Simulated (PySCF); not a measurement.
In(H)2(OH)(OH2) (H5InO2), SMILES O.[OH][InH2] (of its parts, which are bonded in the computed structure), neutral, multiplicity 1.

The structure is a stationary point at B3LYP-D3(BJ)/def2-SVP. The def2 effective core potentials stand for the cores of In; spin–orbit coupling is left out.

These are PySCF 2.14.0 with TDA-ωB97X/def2-SVPD values and carry that method's errors.

Vertical excitations. The molecule is in vacuum.

| state | energy (eV) | λ (nm) | f | main pairs |
|---|---|---|---|---|
| S1 | 6.33 | 196 | 0.010 | HOMO→LUMO 89 % |
| S2 | 6.87 | 180 | 0.026 | HOMO→LUMO+1 24 %, HOMO−2→LUMO 19 %, HOMO−1→LUMO 18 %, HOMO→LUMO+2 15 % |
| S3 | 7.22 | 172 | 0.072 | HOMO−2→LUMO 59 %, HOMO−1→LUMO 22 % |
| S4 | 7.44 | 167 | 0.050 | HOMO−1→LUMO 30 %, HOMO→LUMO+1 30 %, HOMO−2→LUMO 12 %, HOMO→LUMO+3 8 % |
| S5 | 7.60 | 163 | 0.103 | HOMO−1→LUMO+1 43 %, HOMO−1→LUMO+2 23 %, HOMO−1→LUMO 19 % |
| S6 | 7.98 | 155 | 0.225 | HOMO→LUMO+2 62 %, HOMO→LUMO+1 13 %, HOMO−2→LUMO+2 11 % |
| S7 | 8.04 | 154 | 0.281 | HOMO−2→LUMO+1 36 %, HOMO→LUMO+3 28 %, HOMO−2→LUMO+2 13 % |
| S8 | 8.54 | 145 | 0.102 | HOMO−1→LUMO+2 14 %, HOMO→LUMO+3 14 %, HOMO−1→LUMO+3 12 %, HOMO−2→LUMO+1 12 % |
| S9 | 8.61 | 144 | 0.075 | HOMO−1→LUMO+2 24 %, HOMO−1→LUMO+3 20 %, HOMO−1→LUMO+1 10 %, HOMO−3→LUMO 9 % |
| S10 | 8.74 | 142 | 0.238 | HOMO−3→LUMO 24 %, HOMO−2→LUMO+2 13 %, HOMO−2→LUMO+3 13 %, HOMO−3→LUMO+1 11 % |
| T1 | 6.00 | 207 | 0 | HOMO→LUMO 78 % |
| T2 | 6.47 | 192 | 0 | HOMO→LUMO+2 34 %, HOMO−2→LUMO 14 %, HOMO→LUMO+1 12 %, HOMO→LUMO+3 11 % |
| T3 | 6.55 | 189 | 0 | HOMO−1→LUMO 56 %, HOMO−1→LUMO+2 15 %, HOMO−1→LUMO+1 14 % |
| T4 | 6.65 | 187 | 0 | HOMO→LUMO+3 25 %, HOMO−2→LUMO 20 %, HOMO−2→LUMO+2 14 %, HOMO→LUMO+1 11 % |
Triplets are in the Tamm–Dancoff approximation.
